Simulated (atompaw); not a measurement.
# What the settings do to the PAW (atompaw) potential of plutonium

Base potential:

```
Element                 : plutonium
Generator               : atompaw 4.2.0.5
Type                    : PAW
Functional              : PBE
Relativity              : scalar-relativistic
Frozen core             : [Rn]
Valence charge          : 8
Reference configuration : 5f6 6d0 7s2 7p0
Partial waves           : 7s (bound): rc 3.00 bohr; 7s channel at 0.1 Ry: rc 3.00 bohr; 7p (bound, empty): rc 3.00 bohr; 7p channel at 3.2 Ry: rc 3.00 bohr; 6d (bound, empty): rc 3.00 bohr; 6d channel at 0.35 Ry: rc 3.00 bohr; 5f (bound): rc 1.50 bohr; 5f channel at 0.15 Ry: rc 1.50 bohr
Local potential         : troulliermartins scheme with l = 4 at 0.5 Ry, radius 2.30 bohr
Core correction         : smooth core density matched at 2.05 bohr
Augmentation charge     : besselshape compensation charge, radius 2.90 bohr; PAW radius 3.00 bohr; waves and projectors: custom rrkj gramschmidtortho
```

All-electron outer shells of the reference configuration (PBE, scalar-relativistic, ld1.x):

```
shell  level (eV)  outermost node (bohr)  outermost maximum (bohr)
   6s      -49.01                   0.75                      1.29
   6p      -22.38                   0.85                      1.56
   7s       -3.85                   1.69                      3.47
   5f       -1.97                   0.42                      0.99
   6d       -1.32                   1.03                      2.48
   7p       -0.96                   2.19                      5.18
```

Cutoffs, loose and tight: the cutoffs (Ry, on a coarse ladder) from which the occupation-weighted sum of valence levels, in a spherical-Bessel basis at the reference potential, stays within 10 and 1 mRy of its value at 400 Ry. They see the waves, projectors and local potential, not the compensation charge or the core. A dash means not determined.

A true bound ghost makes a file unfit for plane-wave use even where its test errors are small: the radial tests pick states by their node count and pass the ghost by.

```tsv
change	outcome	cutoff, loose	cutoff, tight	bound ghosts
base	generated	70 Ry	100 Ry	s, p
core [Xe] 4f14 5d10, valence charge 16; reference 5f6 6s2 6p6 6d0 7s2 7p0; waves now 6s (bound): rc 1.80 bohr; 7s (bound): rc 3.00 bohr; 6p (bound): rc 3.00 bohr; 7p (bound): rc 3.00 bohr; 6d (bound): rc 3.00 bohr; 6d channel at 4.45 Ry: rc 2.60 bohr; 5f (bound): rc 3.00 bohr; 5f channel at 0.35 Ry: rc 1.25 bohr; local potential troulliermartins scheme with l = 4 at 0.5 Ry, radius 2.75 bohr; core correction smooth core density matched at 2.15 bohr; augmentation besselshape compensation charge, radius 2.25 bohr; PAW radius 3.00 bohr; waves and projectors: custom rrkj gramschmidtortho	failed: atompaw: The overlap operator has at least one negative eigenvalue!	–	–	–
local potential ultrasoft scheme with l = 4 at 0.5 Ry, radius 2.30 bohr	failed: atompaw: The overlap operator has at least one negative eigenvalue!	–	–	–
core correction smooth core density matched at 1.42 bohr	generated	70 Ry	100 Ry	s, p
wave 7s channel at 0.1 Ry: rc 3.00 bohr becomes 7s channel at 0.1 Ry: rc 1.94 bohr	failed: atompaw: The overlap operator has at least one negative eigenvalue!	–	–	–
augmentation sinc compensation charge, radius 2.90 bohr; PAW radius 3.00 bohr; waves and projectors: custom rrkj gramschmidtortho	generated	70 Ry	100 Ry	s, p
reference 5f6 6d0 7s1.5 7p0.5	generated	70 Ry	100 Ry	s, p
augmentation besselshape compensation charge, radius 1.58 bohr; PAW radius 3.00 bohr; waves and projectors: custom rrkj gramschmidtortho	generated	70 Ry	100 Ry	s, p
augmentation besselshape compensation charge, radius 2.90 bohr; PAW radius 3.00 bohr; waves and projectors: custom rrkj vanderbiltortho	generated	70 Ry	100 Ry	s, p
wave 7p (bound): rc 3.00 bohr becomes 7p (bound): rc 2.16 bohr	generated	70 Ry	100 Ry	s, p
all radii scaled by about 1.11 (s 3.32, p 3.32, d 3.32, f 1.66 bohr); local potential troulliermartins scheme with l = 4 at 0.5 Ry, radius 2.54 bohr; augmentation besselshape compensation charge, radius 3.20 bohr; PAW radius 3.32 bohr; waves and projectors: custom rrkj gramschmidtortho; core correction smooth core density matched at 2.26 bohr	failed: atompaw: The overlap operator has at least one negative eigenvalue!	–	–	–
```

(1) What comes out with this change to the base: wave 7s channel at 0.1 Ry: rc 3.00 bohr becomes 7s channel at 3.36 Ry: rc 3.00 bohr?

Answers

(1) outcome: generated; cutoff, loose: 70 Ry; cutoff, tight: 100 Ry; bound ghosts: p, s.

Timing: 12 timed runs behind this (4 unconverged or failed) lasted 25 to 28 s of wall time each (median 25 s), on one thread (processor not recorded).
